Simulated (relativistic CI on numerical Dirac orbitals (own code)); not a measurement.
# Level scheme of Sg⁸⁸⁺

Method of calculation: Dirac-Coulomb-Breit CI, orbitals from a KLI potential per configuration, a model potential for QED, unscaled Slater integrals (own radial code, finite nucleus).

Configurations in the expansion (outside the closed core [Ne]): 3s2 3p6, 3s2 3p5 3d, 3s 3p6 3d, 3s2 3p5 4s, 3s2 3p5 4p, 3s2 3p5 4d, 3s2 3p5 4f, 3s 3p6 4s, 3s 3p6 4p, 3p6 3d 4p, 3s 3p6 4d, 3s2 3p5 5s, 3s 3p6 4f, 3s2 3p5 5p, 3s2 3p5 5d, 3s2 3p5 5f, 3s2 3p5 5g, 3s2 3p5 6s, 3s 3p6 5s, 3s2 3p5 6p, 3s2 3p5 6d, 3s 3p6 5p, 3p6 3d2, 3p5 3d3, 3p5 3d2 4s, 3p5 3d2 4p, 3p5 3d2 4d, 3p5 3d2 4f, 3p6 3d 4s, 3p5 3d 4s2, 3p5 3d 4s 4p, 3p5 3d 4s 4d, 3p5 3d 4s 4f. Double excitations out of closed p, d and f shells are left out; levels of such configurations are missing from the list, as are those of other unlisted configurations, and high levels can miss mixing partners. These lack a partner that the ground configuration has and come out too high: 3s2 3p5 5s, 3s2 3p5 5p, 3s2 3p5 5d, 3s2 3p5 5f, 3s2 3p5 5g.

```csv
No.,Configuration,Term,J,E (eV),%,Next component (%)
1,3s2 3p6,1S,0,0.00,100,
2,3s2 3p5 3d,3P°,0,382.94,100,
3,3s2 3p5 3d,3P°,1,403.04,59,37 3D°
4,3s2 3p5 3d,3F°,3,404.28,54,39 1F°
5,3s2 3p5 3d,3D°,2,412.33,53,19 1D°
6,3s2 3p5 3d,3F°,4,804.11,100,
7,3s2 3p5 3d,1D°,2,814.15,47,42 3P°
8,3s2 3p5 3d,3D°,3,831.17,71,27 1F°
9,3s2 3p5 3d,1P°,1,877.65,60,26 3P°
10,3s2 3p5 3d,3F°,2,2538.96,74,20 1D°
11,3s2 3p5 3d,3D°,1,2601.03,48,36 1P°
12,3s 3p6 3d,3D,1,2936.77,100,
13,3s 3p6 3d,3D,2,2949.17,64,36 1D
14,3s2 3p5 3d,3P°,2,2954.87,47,36 3D°
15,3s2 3p5 3d,3F°,3,2962.32,44,34 1F°
16,3s 3p6 3d,3D,3,3347.55,100,
17,3s 3p6 3d,1D,2,3371.78,64,36 3D
18,3s2 3p5 4s,3P°,2,5189.61,100,
19,3s2 3p5 4s,1P°,1,5196.44,66,34 3P°
20,3s2 3p5 4p,3P,1,5341.21,50,30 3S
21,3s2 3p5 4p,3D,2,5343.22,50,33 1D
22,3p6 3d2,3F,2,5899.77,69,27 1D
23,3p6 3d2,3P,0,5941.93,63,37 1S
24,3s2 3p5 4p,3D,3,6177.14,100,
25,3s2 3p5 4p,1P,1,6177.17,56,37 3S
26,3s2 3p5 4p,3P,2,6187.11,67,33 1D
27,3s2 3p5 4p,1S,0,6221.33,65,35 3P
28,3p5 3d3(2D),3D°,2,6288.97,28,16 3F°
29,3p5 3d3(2D),3P°,1,6301.55,25,23 3D°
30,3p5 3d3(2D),3F°,3,6303.92,26,19 3G°
```

Energies count from the lowest computed level; ° marks odd parity. Percentages are summed over parent terms; the parents shown are those of the largest component, closed shells are left out there.

The mean weight of the leading LS term, summed over parents, in these 30 levels is 65 %, and that of the leading jj configuration (from the same eigenvectors) 100 %, so jj coupling describes them better and the LS labels are nominal.

At this charge energies of transitions that change n are usually good to better than 1 %, and those within a shell (Δn = 0) to a few per cent.

LS names give the leading component of a level, which can be under half, so a name can repeat, a term be missing and a line seem to break the LS rules.

Run time: the run behind this took 3.8 s of wall time on one thread of Arm Neoverse V2. The host was shared with other jobs.
